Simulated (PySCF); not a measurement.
Unknown compound

An unknown has the formula C6HF5. Its calculated NMR data are:

¹H NMR (400 MHz, computed): δ 7.17 (m, 1H).

¹³C{¹H} NMR (computed): δ 156.3 (2C), 153.1, 147.9 (2C), 107.6.

PySCF 2.14 calculation with σ from GIAO-PBE0/pcSseg-1 and geometry from GFN2-xTB; a single conformation, fast rotation and ring inversion assumed for equivalent nuclei, in vacuum, non-relativistic.

Scale: ¹H (σref 31.72) and ¹³C (σref 186.93) against TMS (reference shieldings calculated alike).

Task: Deduce the structure.

Result: 
- The formula gives 4 degrees of unsaturation (1 ring in the answer).
- 4 carbon signals for 6 carbons: some carbons are equivalent by symmetry or fast rotation.
- Carbon types of the structure: 5 × C, 1 × CH, which accounts for all hydrogens.
- δC 156.3, 153.1, 147.9: aromatic carbon bearing fluorine; σ withdrawal by the attached heteroatom moves it downfield of the ring CH carbons.
- δC 107.6: aromatic CH.
- δH 7.17: hydrogen on an aromatic CH; aromatic region.

The compound is C6HF5 (F-2,6) (FC1=CC(F)=C(F)C(F)=C1F).

This is the structure that produced the data.

Splittings by ¹⁹F in the carbon and heteronuclear signals aren't shown, as no couplings were computed. Shifts are as computed. Against solution values, carbons near 30 ppm lie about +3 ppm off and those near 130 ppm about +5 ppm. Of 1211 compounds with measured shifts, 218 miss one by over three times the rms of a fit or turn the order of signals round; such compounds aren't used in these exercises.

Time and hardware: the PBE0/pcSseg-1 NMR shielding run behind this (12 atoms in its input) needed 45 s of wall time on one thread (processor not recorded).
